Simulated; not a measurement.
**Nudged elastic band run: C$_{3}$H$_{10}$O$_{2}$Si**

input.yaml

```yaml
crystal:
  periodic: [false, false, false]
  atoms:
    - { symbol: Si, position_ang: [0.036577, -0.062652, 0.067816] }
    - { symbol: C, position_ang: [0.857023, 0.001605, 1.76017] }
    - { symbol: H, position_ang: [0.121231, -0.163121, 2.573093] }
    - { symbol: H, position_ang: [1.648084, -0.771283, 1.845838] }
    - { symbol: H, position_ang: [1.324683, 0.993526, 1.927588] }
    - { symbol: H, position_ang: [0.977923, 0.230224, -1.058923] }
    - { symbol: O, position_ang: [-1.191196, 1.089325, 0.116237] }
    - { symbol: C, position_ang: [-1.958986, 1.508982, -1.00865] }
    - { symbol: H, position_ang: [-2.646076, 0.708753, -1.366847] }
    - { symbol: H, position_ang: [-2.57358, 2.384489, -0.711741] }
    - { symbol: H, position_ang: [-1.315871, 1.814931, -1.866423] }
    - { symbol: O, position_ang: [-0.550312, -1.594523, -0.313935] }
    - { symbol: C, position_ang: [-1.424943, -2.378957, 0.490362] }
    - { symbol: H, position_ang: [-0.955608, -2.67461, 1.457232] }
    - { symbol: H, position_ang: [-2.376348, -1.847931, 0.721316] }
    - { symbol: H, position_ang: [-1.676005, -3.30806, -0.062332] }
basis:
  gaussian: { orbitals: def2-SVP }
hamiltonian:
  xc: blyp
neb:
  order_check: false
  images: 5
  f_tol: 0.05
  max_iterations: 60
  final_atoms:
    - { symbol: Si, position_ang: [-0.03992876, -0.57236116, -1.64817816] }
    - { symbol: C, position_ang: [1.50866993, 0.22643918, 1.8656869] }
    - { symbol: H, position_ang: [1.12393425, -0.73219558, 1.46947681] }
    - { symbol: H, position_ang: [1.25039209, 0.3189781, 2.93781096] }
    - { symbol: H, position_ang: [1.05804251, 1.06532375, 1.30191769] }
    - { symbol: H, position_ang: [2.60828951, 0.25592569, 1.74719783] }
    - { symbol: O, position_ang: [-1.01723776, 0.78846545, -1.42555748] }
    - { symbol: C, position_ang: [-2.15482111, 1.23007775, -0.69216516] }
    - { symbol: H, position_ang: [-2.19407942, 0.80179605, 0.33283973] }
    - { symbol: H, position_ang: [-2.12298, 2.33647437, -0.60230501] }
    - { symbol: H, position_ang: [-3.09602471, 0.95927612, -1.21924452] }
    - { symbol: O, position_ang: [-0.65586112, -1.83756742, -0.70772927] }
    - { symbol: C, position_ang: [-1.76655709, -2.15211753, 0.12641316] }
    - { symbol: H, position_ang: [-1.56575252, -1.85603486, 1.17935856] }
    - { symbol: H, position_ang: [-2.70312931, -1.65229224, -0.20301768] }
    - { symbol: H, position_ang: [-1.93636048, -3.24948965, 0.10829665] }
  initial_path:
    images:
      - { positions_ang: [[0.036577, -0.062652, 0.067816], [0.857023, 0.001605, 1.76017], [0.121231, -0.163121, 2.573093], [1.648084, -0.771283, 1.845838], [1.324683, 0.993526, 1.927588], [0.977923, 0.230224, -1.058923], [-1.191196, 1.089325, 0.116237], [-1.958986, 1.508982, -1.00865], [-2.646076, 0.708753, -1.366847], [-2.57358, 2.384489, -0.711741], [-1.315871, 1.814931, -1.866423], [-0.550312, -1.594523, -0.313935], [-1.424943, -2.378957, 0.490362], [-0.955608, -2.67461, 1.457232], [-2.376348, -1.847931, 0.721316], [-1.676005, -3.30806, -0.062332]] }
      - { positions_ang: [[0.02464066, -0.04500906, 0.0430607], [0.96238154, -0.00422457, 1.73994512], [0.13840268, -0.21270867, 2.40827663], [1.74376561, -0.75894182, 1.91970814], [1.3563271, 0.99675842, 1.97300983], [1.19907112, 0.14427884, -0.62376853], [-1.05370311, 1.18217438, -0.11117103], [-2.01963739, 1.48222862, -0.99313923], [-2.68408133, 0.75341158, -0.99494239], [-2.54232377, 2.41823315, -0.79540014], [-1.62705896, 1.54505909, -1.90509955], [-0.63702329, -1.52092114, -0.39398453], [-1.46996034, -2.33902341, 0.41515491], [-1.05024843, -2.4988627, 1.41200154], [-2.46427684, -1.90479132, 0.54043615], [-1.57967925, -3.30696338, -0.06328664]] }
      - { positions_ang: [[0.01270431, -0.02736613, 0.01830541], [1.06774008, -0.01005415, 1.71972024], [0.15557436, -0.26229635, 2.24346026], [1.83944722, -0.74660064, 1.99357828], [1.38797119, 0.99999083, 2.01843167], [1.42021924, 0.05833368, -0.18861406], [-0.91621022, 1.27502376, -0.33857905], [-2.08028877, 1.45547524, -0.97762846], [-2.72208666, 0.79807017, -0.62303778], [-2.51106753, 2.45197731, -0.87905927], [-1.93824691, 1.27518718, -1.9437761], [-0.72373459, -1.44731928, -0.47403406], [-1.51497768, -2.29908983, 0.33994781], [-1.14488886, -2.3231154, 1.36677109], [-2.55220569, -1.96165164, 0.35955631], [-1.48335349, -3.30586675, -0.06424128]] }
      - { positions_ang: [[0.00076797, -0.00972319, -0.00644989], [1.17309861, -0.01588372, 1.69949536], [0.17274604, -0.31188402, 2.07864389], [1.93512883, -0.73425946, 2.06744842], [1.41961529, 1.00322325, 2.0638535], [1.64136736, -0.02761148, 0.24654041], [-0.77871733, 1.36787314, -0.56598708], [-2.14094016, 1.42872186, -0.9621177], [-2.76009198, 0.84272875, -0.25113317], [-2.4798113, 2.48572146, -0.96271841], [-2.24943487, 1.00531526, -1.98245265], [-0.81044588, -1.37371742, -0.55408359], [-1.55999502, -2.25915624, 0.26474072], [-1.23952928, -2.1473681, 1.32154063], [-2.64013453, -2.01851196, 0.17867646], [-1.38702774, -3.30477013, -0.06519591]] }
      - { positions_ang: [[-0.01279761, -0.19726918, -0.55369265], [1.28495572, 0.06489058, 1.75489254], [0.48980878, -0.45198787, 1.87558819], [1.70688325, -0.38318028, 2.35756927], [1.29909103, 1.02392342, 1.80987489], [1.96367474, 0.06690091, 0.74675955], [-0.85822414, 1.17473725, -0.85251055], [-2.14556714, 1.36250715, -0.87213352], [-2.57142113, 0.82908452, -0.05647554], [-2.36086753, 2.43597243, -0.84258061], [-2.53163148, 0.98996888, -1.72804994], [-0.75891763, -1.52833409, -0.60529881], [-1.62884904, -2.22347667, 0.21863153], [-1.34827036, -2.05025702, 1.27414661], [-2.66113279, -1.89643872, 0.05144508], [-1.57013865, -3.2863433, -0.00736506]] }
      - { positions_ang: [[-0.02636318, -0.38481517, -1.1009354], [1.39681282, 0.14566488, 1.81028972], [0.80687151, -0.59209173, 1.6725325], [1.47863767, -0.03210109, 2.64769011], [1.17856677, 1.04462358, 1.55589629], [2.28598213, 0.1614133, 1.24697869], [-0.93773095, 0.98160135, -1.13903401], [-2.15019413, 1.29629245, -0.78214934], [-2.38275028, 0.81544028, 0.1381821], [-2.24192377, 2.3862234, -0.72244281], [-2.8138281, 0.9746225, -1.47364723], [-0.70738938, -1.68295076, -0.65651404], [-1.69770306, -2.1877971, 0.17252234], [-1.45701144, -1.95314594, 1.22675258], [-2.68213105, -1.77436548, -0.0757863], [-1.75324956, -3.26791648, 0.05046579]] }
      - { positions_ang: [[-0.03992876, -0.57236116, -1.64817816], [1.50866993, 0.22643918, 1.8656869], [1.12393425, -0.73219558, 1.46947681], [1.25039209, 0.3189781, 2.93781096], [1.05804251, 1.06532375, 1.30191769], [2.60828951, 0.25592569, 1.74719783], [-1.01723776, 0.78846545, -1.42555748], [-2.15482111, 1.23007775, -0.69216516], [-2.19407942, 0.80179605, 0.33283973], [-2.12298, 2.33647437, -0.60230501], [-3.09602471, 0.95927612, -1.21924452], [-0.65586112, -1.83756742, -0.70772927], [-1.76655709, -2.15211753, 0.12641316], [-1.56575252, -1.85603486, 1.17935856], [-2.70312931, -1.65229224, -0.20301768], [-1.93636048, -3.24948965, 0.10829665]] }
```

Run as:

```bash
$ dft run input.yaml --threads 4 --pin off --max-ram 5120MiB --backend cpu --events-out ev --progress --plain --runs-dir out
```

Output, in part (warnings, iteration lines, the closing report on the highest movable image, with atoms numbered from 0):

```
NEB end point (image 0): max|allowed force component| = 1.291e-2 eV/Å (the criterion of neb.relax_end_points is 1.000e-2)
NEB end point (image 6): max|allowed force component| = 6.179e-3 eV/Å (the criterion of neb.relax_end_points is 1.000e-2)
NEB iter   1: max|band force component| = 1.563e1 eV/Å  barrier→ = 6.8467 eV  barrier← = 5.8498 eV  Δτ_max = 0.1963 Å  (222 SCF iters)
NEB iter   2: max|band force component| = 3.611e0 eV/Å  barrier→ = 4.2907 eV  barrier← = 3.2938 eV  Δτ_max = 0.1984 Å  (175 SCF iters)
NEB iter   3: max|band force component| = 1.699e0 eV/Å  barrier→ = 3.7133 eV  barrier← = 2.7164 eV  Δτ_max = 0.1984 Å  (156 SCF iters)
NEB iter   4: max|band force component| = 7.007e-1 eV/Å  barrier→ = 3.2145 eV  barrier← = 2.2177 eV  Δτ_max = 0.2000 Å  (158 SCF iters)
NEB iter   5: max|band force component| = 1.148e0 eV/Å  barrier→ = 2.2246 eV  barrier← = 1.2277 eV  Δτ_max = 0.1000 Å  (156 SCF iters)
NEB iter   6: max|band force component| = 5.220e-1 eV/Å  barrier→ = 1.8719 eV  barrier← = 0.8751 eV  Δτ_max = 0.1003 Å  (149 SCF iters)
NEB iter   7: max|band force component| = 2.331e0 eV/Å  barrier→ = 1.3728 eV  barrier← = 0.3760 eV  CI = image 3  Δτ_max = 0.1003 Å  (150 SCF iters)
NEB iter   8: max|band force component| = 1.856e0 eV/Å  barrier→ = 1.5367 eV  barrier← = 0.5398 eV  CI = image 3  Δτ_max = 0.1994 Å  (151 SCF iters)
NEB iter   9: max|band force component| = 1.697e0 eV/Å  barrier→ = 1.8785 eV  barrier← = 0.8816 eV  CI = image 3  Δτ_max = 0.2000 Å  (147 SCF iters)
NEB iter  10: max|band force component| = 1.865e0 eV/Å  barrier→ = 2.4252 eV  barrier← = 1.4283 eV  CI = image 3  Δτ_max = 0.2000 Å  (145 SCF iters)
NEB iter  11: max|band force component| = 1.980e0 eV/Å  barrier→ = 3.3655 eV  barrier← = 2.3687 eV  CI = image 3  Δτ_max = 0.1983 Å  (153 SCF iters)
NEB iter  12: max|band force component| = 1.629e0 eV/Å  barrier→ = 3.9030 eV  barrier← = 2.9061 eV  CI = image 3  Δτ_max = 0.1964 Å  (154 SCF iters)
NEB iter  13: max|band force component| = 1.290e0 eV/Å  barrier→ = 3.7162 eV  barrier← = 2.7193 eV  CI = image 3  Δτ_max = 0.2000 Å  (150 SCF iters)
NEB iter  14: max|band force component| = 7.852e-1 eV/Å  barrier→ = 3.5494 eV  barrier← = 2.5525 eV  CI = image 3  Δτ_max = 0.2000 Å  (155 SCF iters)
NEB iter  15: max|band force component| = 2.959e-1 eV/Å  barrier→ = 3.4859 eV  barrier← = 2.4890 eV  CI = image 3  Δτ_max = 0.1387 Å  (151 SCF iters)
NEB iter  16: max|band force component| = 2.277e-1 eV/Å  barrier→ = 3.4707 eV  barrier← = 2.4738 eV  CI = image 3  Δτ_max = 0.1772 Å  (152 SCF iters)
NEB iter  17: max|band force component| = 3.689e-1 eV/Å  barrier→ = 3.4893 eV  barrier← = 2.4924 eV  CI = image 3  Δτ_max = 0.0911 Å  (151 SCF iters)
NEB iter  18: max|band force component| = 2.666e-1 eV/Å  barrier→ = 3.4687 eV  barrier← = 2.4718 eV  CI = image 3  Δτ_max = 0.0906 Å  (152 SCF iters)
NEB iter  19: max|band force component| = 1.739e-1 eV/Å  barrier→ = 3.4571 eV  barrier← = 2.4602 eV  CI = image 3  Δτ_max = 0.1810 Å  (151 SCF iters)
NEB iter  20: max|band force component| = 1.153e-1 eV/Å  barrier→ = 3.4507 eV  barrier← = 2.4538 eV  CI = image 3  Δτ_max = 0.1805 Å  (155 SCF iters)
NEB iter  21: max|band force component| = 1.640e-1 eV/Å  barrier→ = 3.4492 eV  barrier← = 2.4523 eV  CI = image 3  Δτ_max = 0.0907 Å  (151 SCF iters)
NEB iter  22: max|band force component| = 6.722e-2 eV/Å  barrier→ = 3.4474 eV  barrier← = 2.4505 eV  CI = image 3  Δτ_max = 0.1169 Å  (148 SCF iters)
NEB iter  23: max|band force component| = 1.127e-1 eV/Å  barrier→ = 3.4461 eV  barrier← = 2.4492 eV  CI = image 3  Δτ_max = 0.0586 Å  (149 SCF iters)
NEB iter  24: max|band force component| = 4.703e-2 eV/Å  barrier→ = 3.4461 eV  barrier← = 2.4492 eV  CI = image 3  Δτ_max = 0.0456 Å  (153 SCF iters)
NEB iter  25: max|band force component| = 4.775e-2 eV/Å  barrier→ = 3.4458 eV  barrier← = 2.4489 eV  CI = image 3  Δτ_max = 0.0000 Å  (184 SCF iters)
Total energy: -15233.19599811 eV, -559.8096274996 hartree
Atom 0 at     0.433973    -0.314965    -0.694417 Å, force    -0.038147     0.019421    -0.009321 eV/Å
Atom 1 at     0.674537     0.156564     1.595527 Å, force     0.021435    -0.044645    -0.002849 eV/Å
Atom 2 at    -0.375986    -0.073947     1.869281 Å, force     0.006055     0.000245    -0.001889 eV/Å
Atom 3 at     1.354532    -0.512007     2.156411 Å, force    -0.008115     0.011010     0.027267 eV/Å
Atom 4 at     0.900336     1.221401     1.791069 Å, force     0.002865    -0.002140    -0.011666 eV/Å
Atom 5 at     1.607416    -0.030385     0.184951 Å, force     0.010442     0.015093     0.011719 eV/Å
Atom 6 at    -0.601558     0.957390    -1.053428 Å, force    -0.024469    -0.011008    -0.009624 eV/Å
Atom 7 at    -1.858447     1.343495    -0.497505 Å, force     0.035053    -0.006713    -0.020321 eV/Å
Atom 8 at    -1.839860     1.376540     0.614030 Å, force    -0.003113     0.000449     0.006843 eV/Å
Atom 9 at    -2.102263     2.360502    -0.867536 Å, force    -0.000962     0.002684     0.001238 eV/Å
Atom 10 at    -2.676658     0.659851    -0.814677 Å, force    -0.001972    -0.000236     0.002827 eV/Å
Atom 11 at    -0.282424    -1.828757    -0.558743 Å, force     0.000630     0.022830     0.007145 eV/Å
Atom 12 at    -1.486278    -2.245690     0.081850 Å, force    -0.000730    -0.006697     0.002026 eV/Å
Atom 13 at    -1.537401    -1.920266     1.145117 Å, force    -0.004627     0.000284    -0.001692 eV/Å
Atom 14 at    -2.390098    -1.864744    -0.443223 Å, force     0.003246    -0.000724    -0.002846 eV/Å
Atom 15 at    -1.523226    -3.354283     0.062094 Å, force     0.002410     0.000147     0.001142 eV/Å
Dipole moment:    -0.407533     0.006584     0.282410 e Å
```

The run converged. The band force fell under the threshold earlier too, but the program's further tests of the path sent the band on. Neighbouring images differ by up to 3.3 eV, so the band resolves the path poorly. A vibrational analysis at the climbing image gives 2 clearly imaginary modes (1216i, 46i cm⁻¹): a point of higher order. A lower path may pass nearby, or the ends, which weren't checked, may share the extra mode. The orbitals stay closed-shell, which can raise the energy where a bond breaks towards radicals; this wasn't checked here.

Final band (atoms are numbered from 1 in the order of the input):

| image | path coordinate (Å) | energy (eV) | Si1–C2 (Å) | Si1–H6 (Å) | C2–H6 (Å) |
| --- | --- | --- | --- | --- | --- |
| 0 | 0.00 | 0.00 | 1.88 | 1.50 | 2.83 |
| 1 | 2.97 | 0.06 | 1.89 | 1.50 | 2.84 |
| 2 | 5.94 | 0.13 | 1.89 | 1.49 | 2.79 |
| 3 | 8.89 | 3.45 | 2.35 | 1.49 | 1.70 |
| 4 | 10.38 | 1.08 | 3.51 | 2.75 | 1.11 |
| 5 | 11.84 | 1.01 | 3.93 | 3.70 | 1.11 |
| 6 | 13.30 | 1.00 | 3.92 | 4.38 | 1.11 |

Time of the run: 3.9 min on 4 threads of Arm Neoverse V1 (shared host), peak memory 0.2 GiB.
